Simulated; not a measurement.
Results of a calculation; reference values are marked as such.
Pr3+, 56 electrons, occupied as [Xe] 4f2 (the NIST ground configuration).

Code: a radial shooting solver on a logarithmic mesh with Libxc functionals. Model: scalar-relativistic Kohn-Sham, AM05, spin-polarised, spherical densities, point nucleus; open shells are filled with parallel spins first (spin-orbit coupling, left out, can overturn this in heavy ions).

Energy parts (eV):
total: -251147.65
kinetic: 266705.71
electron-nucleus: -607840.86
Hartree: 95657.49
exchange-correlation: -5669.99

Orbitals (lengths in bohr, moments of r in powers of bohr; <r^-3> diverges for s and p1/2; r(max) is where P^2 peaks):
orbital	occ.	eigenvalue (eV)	<r^2>	<1/r>	r(max)	<r^-3>
1s up	1	-41807.74	0.0007905	64.65	0.01542	-
1s down	1	-41807.74	0.0007905	64.65	0.01542	-
2s up	1	-6752.457	0.01255	14.92	0.08732	-
2s down	1	-6752.444	0.01255	14.92	0.08732	-
2p up	3	-6046.754	0.01002	14.10	0.07030	8472
2p down	3	-6046.745	0.01002	14.10	0.07030	8472
3s up	1	-1481.192	0.08494	5.424	0.2493	-
3s down	1	-1480.600	0.08490	5.426	0.2493	-
3p up	3	-1257.731	0.08494	5.132	0.2441	1709
3p down	3	-1257.141	0.08488	5.134	0.2440	1711
3d up	5	-943.5760	0.07227	4.871	0.2005	234.0
3d down	5	-943.1144	0.07220	4.873	0.2004	234.2
4s up	1	-319.1098	0.4362	2.272	0.5787	-
4s down	1	-317.5659	0.4360	2.273	0.5786	-
4p up	3	-245.9152	0.4924	2.095	0.6040	373.0
4p down	3	-244.3596	0.4922	2.096	0.6039	373.0
4d up	5	-141.1906	0.6064	1.832	0.6344	42.09
4d down	5	-139.6191	0.6066	1.832	0.6341	42.09
5s up	1	-66.0682	2.398	0.9064	1.331	-
5s down	1	-65.0978	2.426	0.8998	1.337	-
5p up	3	-47.3633	3.141	0.7830	1.493	57.61
5p down	3	-46.6275	3.188	0.7756	1.502	56.15
4f up	2	-30.5032	1.291	1.293	0.6769	4.988
4f down	0	-29.0825	1.339	1.282	0.6775	4.917

The highest occupied level is 4f up at -30.503 eV. Spin moment in Bohr magnetons: 2. For comparison, the ionisation energy in NIST's Atomic Spectra Database is 38.98 eV (semi-empirical). In exact Kohn-Sham theory the highest level is minus the ionisation energy, but local and semilocal functionals leave it too shallow, through self-interaction and a potential that decays too fast; potentials with the right tail come closer. Summed over all electrons, <r^2> = 37.78 bohr^2, which gives a Langevin (diamagnetic) susceptibility term of -29.9 x 10^-6 cm^3/mol. The density falls to 0.001 e/bohr^3 at r = 3.41 bohr.

Run time: the calculation behind this needed 0.25 s of wall time on one thread (processor not recorded).
